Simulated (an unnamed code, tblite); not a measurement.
Cost and result up the ladder for Mo(C6H5CCH)(CO)3 (C11H6MoO3) (21 atoms). Charge 0, multiplicity 1. Geometry: PBE-D4/def2-SVP.

```xyz
21

Mo   -0.276   -0.882   -0.175
C     0.089    1.417    0.321
C    -0.870    2.425    0.636
C    -1.665    3.318    0.902
C     0.693    0.619    1.347
C     1.694   -0.356    1.025
C     2.052   -0.583   -0.327
C     1.451    0.196   -1.374
C     0.463    1.160   -1.059
H    -2.385    4.091    1.135
H     0.393    0.778    2.391
H     2.149   -0.953    1.827
H     2.792   -1.356   -0.578
H     1.728    0.017   -2.421
H    -0.022    1.741   -1.854
C    -1.156   -1.883    1.281
O    -1.660   -2.457    2.165
C    -0.177   -2.593   -1.148
O    -0.086   -3.601   -1.732
C    -2.075   -0.639   -0.951
O    -3.133   -0.458   -1.410
```

The unnamed code on 2 threads of AMD EPYC 7R13 on a shared host and a share (18 GiB) of an NVIDIA H100 80GB HBM3; xTB runs through tblite. Times are rough, summed over both states, and most runs start from the orbitals of an earlier one. ωB97M-V/def2-TZVP serves as the yardstick here, not as an exact answer. The other state is a doublet.

In the def2 sets Mo takes a core potential; there is no spin–orbit coupling. The xTB rows come from tblite. Single mean-field runs in def2-TZVP are fitted with def2-universal-jkfit.

Raw xTB energies of ions are shifted by several eV.

```json
{"level": "GFN2-xTB", "functions": "71"}
{"level": "GFN1-xTB", "functions": "77"}
{"level": "PBE-D4/def2-TZVP", "functions": "510", "wall time": "8.8 s"}
{"level": "PBE0-D4/def2-TZVP", "functions": "510", "wall time": "9.6 s"}
{"level": "BHLYP-D4/def2-TZVP", "functions": "510", "wall time": "11 s"}
{"level": "r2SCAN-D4/def2-TZVP (with forces)", "functions": "510", "wall time": "14 s"}
{"level": "B97M-V/def2-TZVP", "functions": "510", "wall time": "18 s"}
{"level": "ωB97M-V/def2-TZVP (with forces)", "functions": "510", "wall time": "29 s"}
```

Task: Estimate what each level gives for the vertical IE (eV).

Result: 
| level | vertical IE (eV) | difference from ωB97M-V/def2-TZVP (eV) |
| --- | --- | --- |
| GFN2-xTB | 12.27 | 4.92 |
| GFN1-xTB | 13.64 | 6.28 |
| PBE-D4/def2-TZVP | 7.66 | 0.30 |
| PBE0-D4/def2-TZVP | 7.60 | 0.24 |
| BHLYP-D4/def2-TZVP | 7.33 | -0.02 |
| r2SCAN-D4/def2-TZVP (with forces) | 7.62 | 0.26 |
| B97M-V/def2-TZVP | 7.50 | 0.15 |
| ωB97M-V/def2-TZVP (with forces) | 7.35 | 0.00 |
